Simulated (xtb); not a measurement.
xtb input (GFN1-xTB):

```bash
xtb mol.xyz --gfn 1 --opt tight --chrg 0 --uhf 0
```
mol.xyz:
```
2

Pb    -0.00000000    -0.00000000    -0.17080970
O      0.00000000     0.00000000     1.75079948
```

Output:

```
-----------------------------------------------------------
     |                   =====================                   |
     |                           x T B                           |
     |                   =====================                   |
     |                         S. Grimme                         |
     |          Mulliken Center for Theoretical Chemistry        |
     |                    University of Bonn                     |
      -----------------------------------------------------------

   xtb is free software: you can redistribute it and/or modify it under
   the terms of the GNU Lesser General Public License as published by
   the Free Software Foundation, either version 3 of the License, or
   (at your option) any later version.

   xtb is distributed in the hope that it will be useful,
   but WITHOUT ANY WARRANTY; without even the implied warranty of
   MERCHANTABILITY or FITNESS FOR A PARTICULAR PURPOSE.  See the
   GNU Lesser General Public License for more details.

   Cite this work as:
   * C. Bannwarth, E. Caldeweyher, S. Ehlert, A. Hansen, P. Pracht,
     J. Seibert, S. Spicher, S. Grimme, WIREs Comput. Mol. Sci., 2020, 11,
     e01493. DOI: 10.1002/wcms.1493

   for GFN2-xTB:
   * C. Bannwarth, S. Ehlert and S. Grimme., J. Chem. Theory Comput., 2019,
     15, 1652-1671. DOI: 10.1021/acs.jctc.8b01176
   for GFN1-xTB:
   * S. Grimme, C. Bannwarth, P. Shushkov, J. Chem. Theory Comput., 2017,
     13, 1989-2009. DOI: 10.1021/acs.jctc.7b00118
   for GFN0-xTB:
   * P. Pracht, E. Caldeweyher, S. Ehlert, S. Grimme, ChemRxiv, 2019, preprint.
     DOI: 10.26434/chemrxiv.8326202.v1
   for GFN-FF:
   * S. Spicher and S. Grimme, Angew. Chem. Int. Ed., 2020, 59, 15665-15673.
     DOI: 10.1002/anie.202004239

   for ALPB and GBSA implicit solvation:
   * S. Ehlert, M. Stahn, S. Spicher, S. Grimme, J. Chem. Theory Comput.,
     2021, 17, 4250-4261. DOI: 10.1021/acs.jctc.1c00471

   for ddCOSMO and CPCM-X implicit solvation:
   * M. Stahn, S. Ehlert, S. Grimme, J. Phys. Chem. A,
     2023, XX, XXXX-XXXX. DOI: 10.1021/acs.jpca.3c04382

   for DFT-D4:
   * E. Caldeweyher, C. Bannwarth and S. Grimme, J. Chem. Phys., 2017,
     147, 034112. DOI: 10.1063/1.4993215
   * E. Caldeweyher, S. Ehlert, A. Hansen, H. Neugebauer, S. Spicher,
     C. Bannwarth and S. Grimme, J. Chem. Phys., 2019, 150, 154122.
     DOI: 10.1063/1.5090222
   * E. Caldeweyher, J.-M. Mewes, S. Ehlert and S. Grimme, Phys. Chem. Chem. Phys.
     2020, 22, 8499-8512. DOI: 10.1039/D0CP00502A

   for sTDA-xTB:
   * S. Grimme and C. Bannwarth, J. Chem. Phys., 2016, 145, 054103.
     DOI: 10.1063/1.4959605

   in the mass-spec context:
   * V. Asgeirsson, C. Bauer and S. Grimme, Chem. Sci., 2017, 8, 4879.
[...]
          ...................................................

 iter      E             dE          RMSdq      gap      omega  full diag
   1     -6.2886145 -0.628861E+01  0.327E-13    3.63       0.0  T
   2     -6.2886145 -0.177636E-14  0.540E-13    3.63  100000.0  T
   3     -6.2886145  0.177636E-14  0.324E-14    3.63  100000.0  T

   *** convergence criteria satisfied after 3 iterations ***

         #    Occupation            Energy/Eh            Energy/eV
      -------------------------------------------------------------
         1        2.0000           -0.7205429             -19.6070
         2        2.0000           -0.5963317             -16.2270
         3        2.0000           -0.4083765             -11.1125
         4        2.0000           -0.4083765             -11.1125
         5        2.0000           -0.3859141             -10.5013 (HOMO)
         6                         -0.2524622              -6.8698 (LUMO)
         7                         -0.2524622              -6.8698
         8                          0.0145499               0.3959
      -------------------------------------------------------------
                  HL-Gap            0.1334520 Eh            3.6314 eV
             Fermi-level           -0.3191881 Eh           -8.6856 eV

 SCC (total)                   0 d,  0 h,  0 min,  0.001 sec
 SCC setup                      ...        0 min,  0.000 sec (  8.089%)
 Dispersion                     ...        0 min,  0.000 sec (  1.671%)
 classical contributions        ...        0 min,  0.000 sec (  0.506%)
 integral evaluation            ...        0 min,  0.000 sec ( 33.130%)
 iterations                     ...        0 min,  0.000 sec ( 19.999%)
 molecular gradient             ...        0 min,  0.000 sec ( 28.244%)
 printout                       ...        0 min,  0.000 sec (  6.811%)

         :::::::::::::::::::::::::::::::::::::::::::::::::::::
         ::                     SUMMARY                     ::
         :::::::::::::::::::::::::::::::::::::::::::::::::::::
         :: total energy              -6.281061681175 Eh    ::
         :: gradient norm              0.000527505325 Eh/a0 ::
         :: HOMO-LUMO gap              3.631412908061 eV    ::
         ::.................................................::
Note: The following floating-point exceptions are signalling: IEEE_DIVIDE_BY_ZERO IEEE_DENORMAL
normal termination of xtb
         :: SCC energy                -6.288614521722 Eh    ::
         :: -> electrostatic           0.111764423704 Eh    ::
         :: repulsion energy           0.007786700749 Eh    ::
         :: dispersion energy         -0.000233860202 Eh    ::
         :: halogen bond corr.         0.000000000000 Eh    ::
         :: add. restraining           0.000000000000 Eh    ::
         :: total charge               0.000000000000 e     ::
         :::::::::::::::::::::::::::::::::::::::::::::::::::::

           -------------------------------------------------
          |                Property Printout                |
           -------------------------------------------------

    * Orbital Energies and Occupations

         #    Occupation            Energy/Eh            Energy/eV
      -------------------------------------------------------------
         1        2.0000           -0.7205429             -19.6070
         2        2.0000           -0.5963317             -16.2270
         3        2.0000           -0.4083765             -11.1125
         4        2.0000           -0.4083765             -11.1125
         5        2.0000           -0.3859141             -10.5013 (HOMO)
         6                         -0.2524622              -6.8698 (LUMO)
         7                         -0.2524622              -6.8698
         8                          0.0145499               0.3959
      -------------------------------------------------------------
                  HL-Gap            0.1334520 Eh            3.6314 eV
             Fermi-level           -0.3191881 Eh           -8.6856 eV

  Mulliken/CM5 charges         n(s)   n(p)   n(d)
     1Pb    0.67436  0.75788   1.943  1.382  0.000
     2O    -0.67436 -0.75788   1.765  4.910  0.000

Wiberg/Mayer (AO) data.
largest (>0.10) Wiberg bond orders for each atom

 ---------------------------------------------------------------------------
     #   Z sym  total        # sym  WBO       # sym  WBO       # sym  WBO
 ---------------------------------------------------------------------------
     1  82 Pb   2.035 --     2 O    2.035
     2   8 O    2.035 --     1 Pb   2.035
 ---------------------------------------------------------------------------

Topologies differ in total number of bonds
Writing topology from bond orders to xtbtopo.mol

 dipole moment from electron density (au)
     X       Y       Z
  -0.0000   0.0000  -2.6669  total (Debye):    6.779

           -------------------------------------------------
          |                Geometry Summary                 |
           -------------------------------------------------

      molecular mass/u    :      223.2163130
   center of mass at/Å    :        0.0000000       0.0000000      -0.0248291
  moments of inertia/u·Å² :        0.0000000E+00   0.5375110E+02   0.5375110E+02
rotational constants/cm⁻¹ :             Infinity   0.3136239E+00   0.3136239E+00

optimized geometry written to: xtbopt.xyz

           -------------------------------------------------
          | TOTAL ENERGY               -6.281061681175 Eh   |
          | GRADIENT NORM               0.000527505325 Eh/α |
          | HOMO-LUMO GAP               3.631412908061 eV   |
           -------------------------------------------------

------------------------------------------------------------------------
------------------------------------------------------------------------
 total:
 SCF:
 ANC optimizer:
```
